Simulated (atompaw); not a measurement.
## PBE PAW (atompaw) dataset for antimony, scalar-relativistic all-electron reference.

Sb (Z = 51), PAW, made with atompaw 4.2.0.5 (PBE, scalar-relativistic). Core [Kr] 4d10, reference 5s2 5p2.5 (charge +0.5). Waves: 5s (bound): rc 1.90 bohr; 5s channel at 0.4 Ry: rc 2.45 bohr; 5p (bound): rc 2.45 bohr; 5p channel at 0.5 Ry: rc 2.45 bohr; 5d channel at 0.05 Ry: rc 2.45 bohr; 5d channel at 2.65 Ry: rc 2.45 bohr. Local part: ultrasoft scheme with l = 3 at 1 Ry, radius 1.85 bohr. Core correction: smooth core density matched at 1.55 bohr. Augmentation charge: sinc compensation charge, radius 2.10 bohr; PAW radius 2.45 bohr; waves and projectors: custom rrkj gramschmidtortho.

All-electron outer shells of the reference configuration (PBE, scalar-relativistic, ld1.x):

```
shell  level (eV)  outermost node (bohr)  outermost maximum (bohr)
   4d      -37.56                   0.38                      0.84
   5s      -16.59                   0.95                      1.88
   5p       -8.27                   1.04                      2.29
```

(1) Estimate the cutoffs (Ry, on a coarse ladder) from which the occupation-weighted sum of valence levels, in a spherical-Bessel basis at the reference potential, stays within 10 and 1 mRy of its value at 400 Ry.

(2) Does the potential have ghost states?

(3) Is the overlap operator S = 1 + Σ q|β⟩⟨β| positive definite (Bessel basis up to 400 Ry)?

(4) Which valence shell sets the plane-wave cutoff?

Results:

(1) 10 Ry and 18 Ry.

(2) Ghost state, extra bound levels that the all-electron valence spectrum of the same l lacks: s at -512.3 eV. A true bound ghost makes a file unfit for plane-wave use. The logarithmic derivative shows an extra or strongly shifted pseudo pole above the reference energy (d near 1.02 Ry).

(3) Barely: its lowest eigenvalue is 0.016 (s channel).

(4) 5s: its level needs 12 Ry to come within 1 mRy, against 8 Ry for 5p.

Time and hardware: the atompaw run behind this took 2.8 s (wall time) on one thread (processor not recorded).
